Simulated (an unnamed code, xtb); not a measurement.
One start, two levels: GeF3Cl, start shape: trigonal monopyramidal, Cl at the apex.

```xyz
5

Ge    -0.1409    -0.2987    -0.3144
Cl     0.5637     1.1949     1.2577
F     -0.2369     1.0387    -1.5420
F     -1.5879    -0.6961     0.7117
F      1.4020    -1.2386    -0.1130
```
Charge 0, spin multiplicity 1.

With GFN2-xTB in xtb 6.7.1 the first stationary point (minimum) lies 147.0 kJ/mol below the start; the intended bonds are there, in a shape that is four-coordinate with largest angles of 116° and 116°; point group C3v.

**Question.** What does PBE0-D3(BJ)/def2-TZVP, restricted in the unnamed code give from the same start?

**Answer.** The same connectivity: the first stationary point (minimum) lies 241.1 kJ/mol below the start; the intended bonds are there, in a shape that is tetrahedral; point group C3v.
Bonds (Å): Ge1–Cl2 2.086, Ge1–F3 1.698, Ge1–F4 1.698, Ge1–F5 1.698; angles (°): Cl2–Ge1–F3 111.2, Cl2–Ge1–F4 111.2, Cl2–Ge1–F5 111.2, F3–Ge1–F4 107.7, F3–Ge1–F5 107.7, F4–Ge1–F5 107.7.  Bonds are judged by distance (1.2 times the sum of covalent radii, 1.32 for bridging hydrogen, 1.5 where pieces are held stiffly; atoms across a flat four-ring of two O, N, S or halogen bridges, and doubly bridged s-block atoms, are not joined).
